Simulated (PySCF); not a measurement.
## Telling isomers of C$_{6}$H$_{9}$NSi$_{2}$ apart by NMR

Non-relativistic, fast rotation and ring inversion assumed for equivalent nuclei, single conformer, isolated molecule. PBE0/pcSseg-1 with gauge-including orbitals; geometry: GFN2-xTB; PySCF 2.14.

Scale: TMS for 1H and 13C (reference shieldings calculated alike). Where no couplings were computed, multiplicities follow the n + 1 count of equivalent neighbours, and m marks all less simple cases (inequivalent or close neighbours, rings, F or P nearby). Shifts are as computed. Against solution values, carbons near 30 ppm lie about +3 ppm off and those near 130 ppm about +5 ppm. Of 1211 compounds with measured shifts, 218 miss one by over three times the rms of a fit or turn the order of signals round; such compounds aren't used in these exercises.

(1) Tabulate the signals of `C#C[SiH2][Si@H]1C[C@H](C#N)C1`, `C=CC[SiH2]C#C[SiH2]C#N` and their relative energies.

(2) What is the quickest way to tell C#C[SiH2][Si@H]1C[C@H](C#N)C1 from C=CC[SiH2]C#C[SiH2]C#N?

## Answers

(1) 
| SMILES | carbon types | δC | δH | E rel. (kcal/mol) |
| --- | --- | --- | --- | --- |
| C#C[SiH2][Si@H]1C[C@H](C#N)C1 | 2×C 2×CH 2×CH2 | 128.8, 107.1, 83.2, 22.0, 17.8 | 5.02 (m, 1H), 4.41 (m, 2H), 3.37 (m, 1H), 2.12 (m, 2H), 2.05 (t, 1H), 1.91 (m, 2H) | 7.4 |
| C=CC[SiH2]C#C[SiH2]C#N | 3×C 1×CH 2×CH2 | 142.8, 123.2, 121.6, 121.4, 108.2, 24.4 | 6.56 (m, 1H), 5.41 (m, 1H), 5.38 (m, 1H), 4.71 (s, 2H), 4.43 (t, 2H), 1.96 (m, 2H) | 0.0 |

Energies are electronic energies at PBE0/pcSseg-1 on these geometries, without zero-point or thermal terms, each for the one conformer computed, which needn't be the lowest.

(2) Count the carbon signals: 5 against 6. The first has an sp3 CH α to a nitrile at 22.0 ppm, the second a terminal =CH2 carbon at 121.4 ppm. Their most deshielded carbons lie at 128.8 and 142.8 ppm. In the proton spectra the most deshielded non-exchanging signals are 5.02 (m, 1H) and 6.56 (m, 1H).

Of two timed runs behind this (PBE0/pcSseg-1 NMR shielding; inputs of 18 atoms), the shorter needed 28 s of wall time and the longer 68 s, on one thread of Arm Neoverse N1 (where recorded). Some hosts were shared with other jobs.
